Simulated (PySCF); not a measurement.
Molecule: Propargyl Bromide (SMILES C(C#C)Br).

Bonds (- single, = double, # triple, : aromatic): C1#C2 1.210 Å, C2-C3 1.444 Å, C3-Br4 1.956 Å. C1 carries H5; C3 carries H6, H7.

Geometry PBE0-D3(BJ)/def2-SVP throughout; GIAO in PySCF, gas phase, one conformer, non-relativistic; equivalent atoms averaged; functional PBE0.

Q: How do the shifts δ (against TMS, HBr at the same level) depend on the basis set? (ppm; last column core-seconds on shared hosts with different chips, so compare them loosely)

A: 
```
  basis set  functions    C1    C2    C3    Br4    H5  H6/H7  core-s
     STO-3G         36  70.5  59.5  27.6  199.9  2.77   1.80     1.7
   pcSseg-0         58  88.8  84.6  24.3  342.2  2.60   3.32     5.6
      6-31G         60  75.8  75.8  24.1  298.9  2.56   3.62     3.4
     6-31G*         80  73.6  71.6  25.6  309.4  2.27   3.65     4.3
    cc-pVDZ         84  77.0  76.6  27.4  354.7  2.26   3.70     4.8
   def2-SVP         89  76.4  75.8  24.2  364.9  2.18   3.54     4.5
   pcSseg-1        107  83.3  82.2  27.1  408.9  2.51   3.86      13
aug-cc-pVDZ        132  73.9  75.7  28.2  377.9  2.40   4.01      16
  def2-TZVP        159  80.3  83.1  27.7  385.2  2.35   3.90      10
    cc-pVTZ        175  80.4  82.0  27.3  385.8  2.27   3.93      24
   pcSseg-2        213  83.8  85.8  28.2  417.1  2.32   3.95      15
```

Q: Which nucleus moves most, in ppm?

A: Br4 (bromine bonded to C): from 199.9 ppm with STO-3G to 417.1 ppm with pcSseg-2. The smallest spread is 0.59 ppm, at H5. Proton shifts span only some 12 ppm, so a few tenths of a ppm matter as much there as several ppm in carbon.

Q: Taking the largest basis, pcSseg-2 (213 functions), as the yardstick, rank the others by their worst heavy-atom deviation.

A: pcSseg-1 8.2 ppm (107 functions), cc-pVTZ 31.3 ppm (175 functions), def2-TZVP 32.0 ppm (159 functions), aug-cc-pVDZ 39.3 ppm (132 functions), def2-SVP 52.2 ppm (89 functions), cc-pVDZ 62.4 ppm (84 functions), pcSseg-0 75.0 ppm (58 functions), 6-31G* 107.8 ppm (80 functions), 6-31G 118.2 ppm (60 functions), STO-3G 217.3 ppm (36 functions).

Relativistic effects, spin–orbit coupling among them, are left out; they matter for Br and for the light atoms bonded to it.

A small basis that lands close on one nucleus may do so by chance; judge by the trend and by all nuclei.

Hardware used for the timed runs behind this: one thread of Arm Neoverse N1 (where recorded). Some machines were shared with other jobs.
